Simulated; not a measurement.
Results at the PBE0-D4/def2-TZVP geometry: HOMO energy (PBE0/def2-TZVPP) -6.74 eV; HOMO–LUMO gap (PBE/def2-TZVPP) 3.52 eV; LUMO energy (ωB97M-V/def2-TZVPP) 0.24 eV.

Each molecule was computed in one conformer, which needn't be the lowest.

(1) Which molecule gave them?
A. `C[SiH2][B](C)[AlH2]`
B. `C=NC(C)(N)F`
C. `[SiH3][SiH]1O[CH2][AlH]1`
D. `[OH][Al]1[CH2][SiH2][SiH2]1`

## Answers

(1) D. The others give `C[SiH2][B](C)[AlH2]`: -6.60, 2.51, -0.15; `C=NC(C)(N)F`: -7.67, 4.54, 1.65; `[SiH3][SiH]1O[CH2][AlH]1`: -6.79, 3.01, -0.41.

Wall times of runs on species here: PBE0-D4/def2-TZVP relaxation (4 runs), 43 to 87 s each. They ran on 4 threads of Arm Neoverse N1 or Arm Neoverse V1. Shared hosts; development build.
